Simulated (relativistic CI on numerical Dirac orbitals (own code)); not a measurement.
# Line list: Electric-dipole lines, Pa⁷⁰⁺

Calculated at this level of theory: Dirac-Coulomb-Breit CI, KLI orbitals optimised for each configuration, a model potential for QED, unscaled Slater integrals (own radial code, finite nucleus).

Configurations in the expansion (outside the closed core [Ne]): 3s2.3p6.3d3, 3s2.3p5.3d4, 3s.3p6.3d4, 3s2.3p6.3d2.4s, 3s2.3p6.3d2.4p, 3s2.3p6.3d2.4d, 3s2.3p5.3d3.4s, 3s2.3p6.3d2.4f, 3s2.3p5.3d3.4p, 3s.3p6.3d3.4s, 3s2.3p6.3d.4s.4p, 3s2.3p6.3d2.5s, 3p6.3d4.4p, 3s.3p6.3d3.4p, 3s2.3p6.3d2.5p, 3s2.3p6.3d.4p.4d, 3s2.3p6.3d2.5d, 3s2.3p6.3d2.5f, 3s2.3p6.3d2.5g, 3s2.3p6.3d2.6s, 3s.3p6.3d2.4s.4p, 3p6.3d5, 3p5.3d6, 3p5.3d5.4s, 3s2.3p6.3d.4s2, 3s2.3p6.4s2.4p, 3s2.3p6.4s2.4d, 3p6.3d4.4s, 3p5.3d4.4s2, 3s2.3p6.3d.4s.4d, 3s2.3p6.4s.4p.4d, 3s2.3p6.4s.4d2, 3s2.3p5.3d.4s2.4d, 3s2.3p6.3d.4p2, 3s2.3p6.4s.4p2, 3s2.3p6.4p3, 3s2.3p6.4p2.4d, 3s2.3p5.3d.4s.4p2, 3s2.3p6.3d.4d2, 3s2.3p6.4p.4d2, 3s2.3p6.4d3, 3s2.3p5.3d.4s.4d2, 3s.3p6.3d2.4s2, 3s.3p6.3d.4s2.4p, 3s.3p6.3d.4s2.4d. Double excitations out of closed p, d and f shells are left out; levels of such configurations are missing from the list, as are those of other unlisted configurations, and high levels can miss mixing partners. These lack a partner that the ground configuration has and come out too high: 3s2.3p5.3d3.4p.

```csv
λ vac (nm),Lower,Upper,A (s⁻¹),E lower (eV),E upper (eV)
0.33667,3s2.3p6.3d3 2H_9/2 [4],3s2.3p5.3d3.4s 2H°_9/2 [354],4.15e+13,195.25,3877.94
0.33763,3s2.3p6.3d3 2D_3/2 [1],3s2.3p5.3d3.4s 2F°_5/2 [292],7.91e+13,0.00,3672.17
0.33830,3s2.3p6.3d3 4F_5/2 [2],3s2.3p5.3d3.4s 4G°_7/2 [327],6.18e+13,183.75,3848.66
0.33848,3s2.3p6.3d3 2H_9/2 [4],3s2.3p5.3d3.4s 2H°_11/2 [337],6.76e+13,195.25,3858.20
0.33859,3s2.3p6.3d3 2G_7/2 [5],3s2.3p5.3d3.4s 2G°_9/2 [340],4.06e+13,196.91,3858.73
0.89476,3s2.3p6.3d3 2G_7/2 [5],3s2.3p5.3d4 2D°_5/2 [145],1.52e+13,196.91,1582.59
0.89479,3s2.3p6.3d3 4F_5/2 [2],3s2.3p5.3d4 4P°_3/2 [143],1.04e+13,183.75,1569.37
0.89964,3s2.3p6.3d3 2H_9/2 [4],3s2.3p5.3d4 2F°_7/2 [144],2.38e+13,195.25,1573.41
0.90263,3s2.3p6.3d3 4F_9/2 [10],3s2.3p5.3d4 4D°_7/2 [165],1.21e+13,384.50,1758.09
0.90405,3s2.3p6.3d3 4F_7/2 [8],3s2.3p5.3d4 2F°_5/2 [161],1.64e+13,378.42,1749.85
0.90422,3s2.3p6.3d3 4F_7/2 [8],3s2.3p5.3d4 2G°_9/2 [160],7.61e+12,378.42,1749.59
0.90602,3s2.3p6.3d3 2H_11/2 [12],3s2.3p5.3d4 2G°_9/2 [166],2.02e+13,396.01,1764.46
0.90607,3s2.3p6.3d3 4F_9/2 [10],3s2.3p5.3d4 2H°_11/2 [162],6.72e+12,384.50,1752.87
0.90825,3s2.3p6.3d3 4F_9/2 [10],3s2.3p5.3d4 2G°_9/2 [160],9.67e+12,384.50,1749.59
0.91078,3s2.3p6.3d3 2F_7/2 [15],3s2.3p5.3d4 2F°_7/2 [168],1.76e+13,409.45,1770.75
0.91096,3s2.3p6.3d3 2D_3/2 [17],3s2.3p5.3d4 2D°_3/2 [171],2.63e+13,439.76,1800.79
0.91106,3s2.3p6.3d3 4P_5/2 [14],3s2.3p5.3d4 4D°_7/2 [165],1.47e+13,397.21,1758.09
0.91323,3s2.3p6.3d3 2D_3/2 [1],3s2.3p5.3d4 4D°_1/2 [137],3.19e+13,0.00,1357.65
0.91376,3s2.3p6.3d3 2H_11/2 [12],3s2.3p5.3d4 2H°_11/2 [162],2.24e+13,396.01,1752.87
0.91404,3s2.3p6.3d3 2G_9/2 [25],3s2.3p5.3d4 2G°_9/2 [197],1.43e+13,580.21,1936.65
0.91420,3s2.3p6.3d3 4F_9/2 [10],3s2.3p5.3d4 4D°_7/2 [159],1.13e+13,384.50,1740.70
0.91471,3s2.3p6.3d3 2G_9/2 [25],3s2.3p5.3d4 2F°_7/2 [196],1.92e+13,580.21,1935.65
0.91831,3s2.3p6.3d3 2D_5/2 [7],3s2.3p5.3d4 2D°_5/2 [145],1.65e+13,232.45,1582.59
0.91894,3s2.3p6.3d3 2G_9/2 [25],3s2.3p5.3d4 2H°_11/2 [195],1.68e+13,580.21,1929.41
0.92010,3s2.3p6.3d3 4F_5/2 [2],3s2.3p5.3d4 2G°_7/2 [142],5.12e+12,183.75,1531.26
0.92918,3s2.3p6.3d3 2G_7/2 [5],3s2.3p5.3d4 2G°_7/2 [142],8.76e+12,196.91,1531.26
0.92936,3s2.3p6.3d3 4F_5/2 [2],3s2.3p5.3d4 4D°_3/2 [139],1.18e+13,183.75,1517.83
0.93134,3s2.3p6.3d3 2H_9/2 [4],3s2.3p5.3d4 2H°_9/2 [140],1.24e+13,195.25,1526.51
0.98019,3s2.3p5.3d4 2K°_15/2 [43],3s.3p6.3d4 2I_13/2 [209],1.72e+13,759.98,2024.89
0.98189,3s2.3p5.3d4 2H°_11/2 [23],3s.3p6.3d4 4F_9/2 [175],1.79e+13,572.34,1835.05
0.98364,3s2.3p5.3d4 4I°_13/2 [42],3s.3p6.3d4 4H_11/2 [208],1.58e+13,757.10,2017.56
1.9310,3s2.3p6.3d3 2H_11/2 [12],3s2.3p5.3d4 2G°_9/2 [121],3.69e+12,396.01,1038.08
1.9313,3s2.3p6.3d3 4F_5/2 [2],3s2.3p5.3d4 2D°_5/2 [72],2.31e+12,183.75,825.73
1.9324,3s2.3p6.3d3 2D_5/2 [7],3s2.3p5.3d4 2P°_3/2 [84],3.46e+12,232.45,874.05
1.9379,3s2.3p6.3d3 2H_9/2 [4],3s2.3p5.3d4 2F°_7/2 [79],1.77e+12,195.25,835.02
1.9405,3s2.3p6.3d3 2D_3/2 [1],3s2.3p5.3d4 2D°_3/2 [35],3.78e+12,0.00,638.92
1.9511,3s2.3p6.3d3 2G_7/2 [5],3s2.3p5.3d4 2F°_5/2 [77],2.94e+12,196.91,832.36
1.9517,3s2.3p6.3d3 4F_5/2 [2],3s2.3p5.3d4 4D°_3/2 [69],2.64e+12,183.75,819.01
1.9523,3s2.3p6.3d3 2H_9/2 [4],3s2.3p5.3d4 2H°_9/2 [76],3.50e+12,195.25,830.31
1.9567,3s2.3p6.3d3 2D_5/2 [7],3s2.3p5.3d4 2D°_5/2 [83],3.52e+12,232.45,866.08
1.9599,3s2.3p6.3d3 2G_7/2 [5],3s2.3p5.3d4 2G°_7/2 [75],3.02e+12,196.91,829.53
1.9691,3s2.3p6.3d3 2D_3/2 [1],3s2.3p5.3d4 2F°_5/2 [34],3.31e+12,0.00,629.64
1.9848,3s2.3p6.3d3 4F_9/2 [10],3s2.3p5.3d4 2H°_9/2 [109],2.76e+12,384.50,1009.18
1.9984,3s2.3p6.3d3 2H_11/2 [12],3s2.3p5.3d4 2H°_11/2 [113],2.72e+12,396.01,1016.45
2.0379,3s2.3p6.3d3 4F_5/2 [2],3s2.3p5.3d4 4G°_7/2 [58],1.01e+12,183.75,792.13
```

Terms are leading LS components. Brackets give the number of a level in order of energy, since labels repeat. The list gives strong lines, with weight on those to low levels, without lines whose two gauges differ by over a factor of 2.5, among the lowest 400 of 4747 levels, so that lines to higher ones, which can be the strongest, are missing. Levels whose partners in the same complex of configurations lie outside the list can be far off, and so can their lines. Rates are taken at the computed energies, electric ones in the length gauge.

At this charge energies of transitions that change n are usually good to better than 1 %, and those within a shell (Δn = 0) to a few per cent.

LS names give the leading component of a level, which can be under half, so a name can repeat, a term be missing and a line seem to break the LS rules.

The run behind this took 8 s (wall time) on one thread of Arm Neoverse N1. The host was shared, so the time is rough.
